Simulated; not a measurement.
`C=C[Se][Si](F)(F)F` + `BCO` → `C=C[Se]CO` + `B[Si](F)(F)F`  (redistribution)

Isolated molecules relaxed with PBE0-D4/def2-TZVP; ΔE leaves out vibrations. CCSD(T)/CBS is the MP2 limit (def2-TZVPP, def2-QZVPP) plus CCSD(T) − MP2 in def2-TZVPP, frozen cores. DFT in def2-TZVPP. For Se outer-core shells are correlated without core-valence functions, which leaves a few kJ/mol of doubt a bond. Scalar relativity is left out up to krypton. One conformer a species, not always the lowest. Close contacts that the SMILES don't draw, and that count in the energies: O···B 1.68 Å in `BCO`.

`C=C[Se][Si](F)(F)F`:

Cartesian coordinates in Å:
```
C -0.289 1.042 -1.498
C -0.557 -0.222 -1.222
Se -1.460 -0.781 0.387
Si 0.382 -0.577 1.619
F 0.069 -1.058 3.086
F 0.908 0.907 1.703
F 1.585 -1.432 1.067
H 0.210 1.303 -2.426
H -0.543 1.849 -0.821
H -0.305 -1.032 -1.895
```

`BCO`:

Cartesian coordinates in Å:
```
B -0.086 0.202 0.869
C -0.544 -0.244 -0.544
O 0.935 -0.363 -0.335
H -0.102 -0.576 1.775
H 0.121 1.367 1.061
H -0.771 0.462 -1.338
H -0.924 -1.241 -0.745
H 1.370 0.393 -0.742
```

`C=C[Se]CO`:

Z-matrix (Å, degrees):
```
C
O 1 1.389
Se 1 1.962 2 115.0
H 1 1.096 2 112.9 3 121.9
H 1 1.089 2 107.7 3 -117.6
H 2 0.962 1 108.8 3 -57.0
C 3 1.894 1 95.8 2 80.6
C 7 1.326 3 124.2 1 -144.7
H 7 1.088 3 114.6 1 39.2
H 8 1.084 7 122.1 3 4.2
H 8 1.085 7 120.6 3 -174.9
```

`B[Si](F)(F)F`:

```xyz
7

B     0.805    0.776   -0.498
Si   -0.525   -0.492    0.299
F    -0.607   -0.268    1.864
F    -1.995   -0.332   -0.261
F    -0.115   -1.999    0.049
H     1.965    0.627   -0.264
H     0.473    1.688   -1.190
```

Q: Is it downhill or uphill in electronic energy at CCSD(T)/CBS, and by how much? (Best estimate.)

A: the program gave: Uphill: ΔE = +1.12 eV.

Q: What do these levels give: PBE-D4, r2SCAN, SCS-MP2/def2-TZVPP, SCS-MP2/def2-QZVPP, MP2/CBS(def2), CCSD/CBS(def2)? (Best estimate.)

A: the program gave: PBE-D4 1.14, r2SCAN 1.18, SCS-MP2/def2-TZVPP 1.10, SCS-MP2/def2-QZVPP 1.11, MP2/CBS(def2) 1.21, CCSD/CBS(def2) 1.08 eV.

Largest T1 diagnostic among the species: 0.012.

The D4 term adds +0.06 eV with B3LYP and +0.03 eV with PBE0; it sums over pairs of atoms, weighted by their polarisabilities, and B3LYP, whose exchange is more repulsive, gets the larger term. In def2-TZVPP, CCSD(T) changes the Hartree–Fock value by +0.28 eV (the triples alone add +0.04 eV) and MP2 changes it by +0.37 eV.

B3LYP here is the variant with VWN-RPA as its local correlation; programs differ in this.

Wall-clock times of runs on species here (7 to 11 atoms): PBE-D4/def2-TZVPP single point (4 runs), 1.5 to 8.5 s each on 2 to 4 threads, plus one NVIDIA H100 GPU for one of the runs; MP2/def2-QZVPP single point (4 runs), 6.5 to 79 s each on 2 to 4 threads, plus one NVIDIA H100 GPU for one of the runs; PBE0-D4/def2-TZVP relaxation (4 runs), 16 s to 2.5 min each on 2 to 4 threads, plus one NVIDIA H100 GPU for one of the runs; PBE0-D4/def2-TZVP vibrational analysis (3 runs), 49 s to 8.1 min each on 2 to 4 threads. They ran on AMD EPYC 7R13 or Arm Neoverse V2 (where recorded). Some hosts and some GPUs were shared, so the times are rough. The program was a development build.
